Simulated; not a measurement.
Total energies of C₃H₉F₃GaP (relaxed from a model of Ga(PF3)Me3, whose bonding it doesn't keep) from the program at PBE0-D4/def2-TZVP, gas phase (1 Eh = 27.2114 eV = 2625.5 kJ/mol). The reference geometry is relaxed at PBE-D4/def2-SVP.

| state | geometry | energy (Eh) |
| --- | --- | --- |
| charge 0 singlet | reference | -2684.96886 |
| charge 1 doublet | reference | -2684.62993 |
| free Ga atom (doublet) | – | -1924.55212 |
| free P atom (quartet) | – | -341.13505 |
| free F atom (doublet) | – | -99.67617 |
| free C atom (triplet) | – | -37.80537 |
| free H atom (doublet) | – | -0.50104 |

(1) Work out the vertical ionisation energy to the doublet.

(2) What is the binding energy per atom against free atoms?

(1) E(charge 1 doublet) − E(charge 0 singlet) = -2684.62993 − (-2684.96886) = 0.33893 Eh = 9.22 eV. For comparison, −ε of the highest occupied level is 7.31 eV at this level, 1.91 eV less.

(2) Atoms: 1 × (-1924.55212) + 1 × (-341.13505) + 3 × (-99.67617) + 3 × (-37.80537) + 9 × (-0.50104) = -2682.64115 Eh. Binding: -2682.64115 − (-2684.96886) = 2.32771 Eh = 63.34 eV, or 3.73 eV for each of 17 atoms (no zero-point energy, no counterpoise term).

Timing: of two timed runs behind this (PBE0-D4/def2-TZVP single point; inputs of 17 atoms), the shorter took 21 s of wall time and the longer 87 s, on 4 threads of Intel Xeon at 2.5 GHz. Launch command: `dft run in.yaml --threads 4 --pin off --events-out ev --progress --plain --max-ram 4787MiB`. The hosts were shared with other jobs. The program was a development build.
